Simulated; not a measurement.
Program: an electronic-structure code.

The input (input.yaml):

```yaml
crystal:
  lattice:
    - [0.0, 5.43, 5.43]
    - [5.43, 0.0, 5.43]
    - [5.43, 5.43, 0.0]
  atoms:
    - { symbol: Si, position: [-0.00104669, 0.1787057, -0.12340827] }
    - { symbol: Si, position: [0.1758017, 0.18283772, 0.07396332] }
    - { symbol: Si, position: [-0.02292234, 0.01651179, 0.42165577] }
    - { symbol: Si, position: [0.13973654, 0.1327394, 0.56928694] }
    - { symbol: Si, position: [-0.05807617, 0.57272603, 0.02822914] }
    - { symbol: Si, position: [-0.01473723, 0.80534257, 0.15279271] }
    - { symbol: Si, position: [-0.12961439, 0.4927863, 0.50703739] }
    - { symbol: Si, position: [0.157321, 0.61811177, 0.63409292] }
    - { symbol: Si, position: [0.58727369, 0.06816148, -0.01123922] }
    - { symbol: Si, position: [0.61658254, 0.31691843, 0.04471591] }
    - { symbol: Si, position: [0.73867352, -0.09591437, 0.44412839] }
    - { symbol: Si, position: [0.67167844, 0.28206531, 0.61493319] }
    - { symbol: Si, position: [0.3699263, 0.62181841, 0.16368583] }
    - { symbol: Si, position: [0.59175836, 0.72124301, 0.21310807] }
    - { symbol: Si, position: [0.45850313, 0.63890641, 0.59687747] }
    - { symbol: Si, position: [0.45739623, 0.86612463, 0.75696238] }
    - { symbol: Si, position: [0.37323091, 0.34792833, 0.50446742] }
basis:
  ecutwfc: 420.0
kpoints:
  mp_grid: { grid: [2, 2, 2] }
hamiltonian:
  xc: pbesol
  pseudopotentials: { kind: paw, paw: { folder: soft_1 } }
scf:
  occupations: { method: fermi_dirac, width: 0.02 }
  lower_state_search: "off"
  max_iter: 52
md:
  timestep: 2
  n_steps: 25
  ensemble: nvt
  temperature: 2100.0
  initial_velocities: maxwell_boltzmann
  seed: 659050
  nose_hoover: { tau: 10.0, chain_length: 1 }
```

Run as:

```bash
$ dft run input.yaml --threads 1 --pin off --max-ram 3072MiB --backend cpu --events-out ev --progress --plain --runs-dir out
```

What happens when this is run?

The input was rejected before any iteration.

```
Error: YAML parse error: error: line 38 column 13: unknown variant `nvt`, expected one of nve, nve_milne, nvt_langevin, nvt_nose_hoover, npt_langevin
  --> <input>:38:13
   |
36 |   timestep: 2
37 |   n_steps: 25
38 |   ensemble: nvt
   |             ^ unknown variant `nvt`, expected one of nve, nve_milne, nvt_langevin, nvt_nose_hoover, npt_langevin
39 |   temperature: 2100.0
40 |   initial_velocities: maxwell_boltzmann
```

Run time: the PBEsol dynamics run behind this (17 atoms in its input) lasted 0.02 s of wall time on one thread of Arm Neoverse V1. The host was shared, and the program was a development build.
